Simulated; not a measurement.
All-electron atom: Ta3+ in [Xe] 4f14 5d2 (the NIST ground configuration). Method: scalar-relativistic Kohn-Sham, BLYP, spin-polarised, spherical densities, point nucleus; open shells are filled with parallel spins first (spin-orbit coupling, left out, can overturn this in heavy ions); computed with a radial shooting solver on a logarithmic mesh with Libxc functionals.

Normalised radial functions P(r) = r R(r), r in bohr:

```
   r/bohr * 5d up (the largest magnitude, 0.768, reaches the edge; | marks zero)
0.0007926                             *
 0.001221                             *
 0.001896                             *
  0.00292                             *
 0.004498                             *
 0.006984                             *
  0.01076                             *
  0.01657                             *
  0.02573                             |*
  0.03963                             | *
  0.06104                             |    *
  0.09478                             |       *
    0.146                             |      *
   0.2249                            *|
   0.3492                 *           |
   0.5379                      *      |
   0.8285                             |           *
    1.286                             |                          *
    1.982                             |                        *
    3.052                             |           *
    4.739                             | *
```

5d up: eigenvalue -29.708 eV, 2 radial nodes at r = 0.215, 0.648 bohr, <r> = 1.84 bohr, 90 % of the charge inside 2.80 bohr.

Run time: the calculation behind this took 0.3 s on one thread (processor not recorded).
